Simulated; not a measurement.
All-electron atom: the mendelevium ion Md93+ in [He] 2s2 2p4 (the NIST ground configuration). All-electron calculation, scalar-relativistic Kohn-Sham, exchange-only LDA, spin-polarised, spherical densities, point nucleus; open shells are filled with parallel spins first (spin-orbit coupling, left out, can overturn this in heavy ions). Program: a radial shooting solver on a logarithmic mesh with Libxc functionals.

Unscreened Slater integrals over Kohn-Sham orbitals (hartree). They are taken over the spin-up orbitals.

F0(2p,2p): 19.719
F2(2p,2p): 9.2442
F0(2p,2s): 19.052
G1(2p,2s): 11.187
F0(2p,1s): 27.100
G1(2p,1s): 5.0338
F0(2s,2s): 18.734
F0(2s,1s): 27.033
G0(2s,1s): 3.0702
F0(1s,1s): 82.446

Derived for the open shells (J is the average intra-shell exchange parameter used in DFT+U). 2p: J = F2/5 = 1.849 hartree.

The run behind this took 0.08 s (wall time) on one thread (processor not recorded).
